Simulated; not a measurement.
A set of 12 reactions (substitution), with CCSD(T)/CBS values in kJ/mol:

```csv
reaction,ΔE
`C=C(C)CCC` + `CCS` → `CCSCC` + `C=C(C)C`,0.1
`CC(=N)[SeH]` + `NCS` → `CNCS` + `N=C[SeH]`,57.4
`C[O][SbH][SiH3]` + `N=C(O)F` → `C/N=C(/O)F` + `[OH][SbH][SiH3]`,-26.1
`COC(Cl)I` + HCl → `ClC(Cl)I` + CH₃OH,24.8
`C=CC(O)=S` + NH₃ → `NC(O)=S` + `C=C`,-13.2
`CC(C)Cc1ccccc1` + CH₃OH → `COC(C)C` + `Cc1ccccc1`,26.4
`C=C(F)[SiH2]N` + H₂Se → `C=C(F)[SeH]` + `N[SiH3]`,49.9
`CC(C)(C)CS` + `OBO` → `COBO` + `CC(C)CS`,64.4
`[NH2][Zn][O]CF` + `O[SiH2][SiH3]` → `FCO[SiH2][SiH3]` + `[NH2][Zn][OH]`,16.8
`BN(C=C)[SiH2][SiH3]` + `BO` → `BOC=C` + `BN[SiH2][SiH3]`,23.6
`C[SiH](C)C#N` + `[OH][GeH]([OH])[F]` → `C[O][GeH]([OH])[F]` + `C[SiH2]C#N`,106.4
`CC(C)(C)CS` + `C=C[Si](N)(O)F` → `C=C[Si](N)(F)OC` + `CC(C)CS`,66.0
```

Program: an electronic-structure code. Geometries: PBE0-D4/def2-TZVP. ΔE: electronic, gas phase. CCSD(T)/CBS adds triple-zeta CCSD(T) − MP2 to the extrapolated MP2 energy (def2 sets, frozen cores). This one scheme is used for every species. DFT in def2-TZVPP. B3LYP here is the variant with VWN-RPA as its local correlation; programs differ in this. def2 core potentials past Kr. For Ge, I, Sb, Se outer-core shells are correlated without core-valence functions, which leaves a few kJ/mol of doubt a bond. Scalar relativity is left out up to krypton. One conformer a species, not always the lowest.

**Question.** Give the mean, mean absolute and largest difference (level minus CCSD(T)/CBS, kJ/mol) for: r2SCAN-D4, PBE0-D4, B3LYP-D4, ωB97M-V, B2PLYP, r2SCAN, PBE0, HF/def2-TZVPP, MP2/def2-TZVPP, CCSD/def2-TZVPP, SCS-MP2/def2-QZVPP, HF/CBS(def2), MP2/CBS(def2), CCSD/CBS(def2). (An estimate is asked.)

**Answer.** The calculation gave: 
| level | mean | mean absolute | largest |
| --- | --- | --- | --- |
| r2SCAN-D4 | -2.3 | 4.5 | -9.8 |
| PBE0-D4 | -2.6 | 3.1 | -9.5 |
| B3LYP-D4 | -4.7 | 6.2 | -14.1 |
| ωB97M-V | -2.1 | 3.4 | -10.7 |
| B2PLYP | -4.8 | 5.7 | -11.9 |
| r2SCAN | -3.3 | 5.2 | -12.7 |
| PBE0 | -5.1 | 5.6 | -12.2 |
| HF/def2-TZVPP | -9.5 | 15.3 | -27.8 |
| MP2/def2-TZVPP | 2.3 | 3.9 | 8.0 |
| CCSD/def2-TZVPP | -1.4 | 4.0 | 6.8 |
| SCS-MP2/def2-QZVPP | -1.3 | 1.5 | -4.8 |
| HF/CBS(def2) | -9.8 | 15.3 | -27.6 |
| MP2/CBS(def2) | 2.4 | 5.4 | 9.0 |
| CCSD/CBS(def2) | -1.3 | 2.1 | -5.7 |

The largest T1 diagnostic in the set is 0.018, for `C=CC(O)=S` (customary mark 0.02).

CCSD(T)/CBS is a level of theory with its own doubt, and the functionals carry their triple-zeta basis error, so these figures describe this set and don't rank the functionals.

Wall times of runs on species here (2 to 24 atoms): PBE0-D4/def2-TZVPP single point (45 runs), 0.2 to 17 s each on 2 to 4 threads, plus one NVIDIA H100 GPU for 7 of the runs; B97M-V/def2-TZVPP single point (39 runs), 0.7 to 13 s each on 2 to 4 threads, plus one NVIDIA H100 GPU for 5 of the runs; CCSD(T)/def2-QZVPP single point (9 runs), 0.95 to 87 s each on 2 to 4 threads, plus one NVIDIA H100 GPU for 3 of the runs; PBE0-D4/def2-TZVP vibrational analysis (36 runs), 1.5 s to 3.8 min each on 2 to 4 threads, plus one NVIDIA H100 GPU for 3 of the runs. They ran on various AMD EPYC, Arm Neoverse and Intel Xeon processors (where recorded). Some hosts and some GPUs were shared, and the program was a development build.
